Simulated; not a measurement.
Isolated molecules relaxed with PBE0-D4/def2-TZVP; ΔE leaves out vibrations. CCSD(T)/CBS is the MP2 limit (def2-TZVPP, def2-QZVPP) plus CCSD(T) − MP2 in def2-TZVPP, frozen cores. Functionals use def2-TZVPP. One conformer a species, not always the lowest.

Reaction (isomerisation): `OC1BC1` → `CC1BO1`

| level | ΔE (eV) |
| --- | --- |
| r2SCAN-D4 | -1.86 |
| HF/def2-QZVPP | -1.78 |

**Question.** What does CCSD(T)/CBS give? (Estimate.)

**Answer.** Computed: -1.87 eV. The listed levels differ from it by 0.01, 0.09 eV.

Largest T1 diagnostic among the species: 0.015.

From BLYP to BHLYP (50 % exact exchange), in def2-TZVPP and without D4, ΔE moves by +0.11 eV. In def2-TZVPP, CCSD(T) changes the Hartree–Fock value by −0.13 eV (the triples alone add −0.04 eV) and MP2 changes it by −0.15 eV.

CCSD(T)/CBS has its own doubt, a few kJ/mol and more with outer-core shells, so smaller differences from it don't rank the levels.

Wall-clock times of runs on species here (9 atoms): PBE0-D4/def2-TZVPP single point (2 runs), 2 to 2.7 s each; PBE0-D4/def2-TZVP vibrational analysis (2 runs), 78 s to 1.7 min each. They ran on 2 threads of Arm Neoverse V1 or Arm Neoverse V2. The hosts were shared with other jobs. The program was a development build.
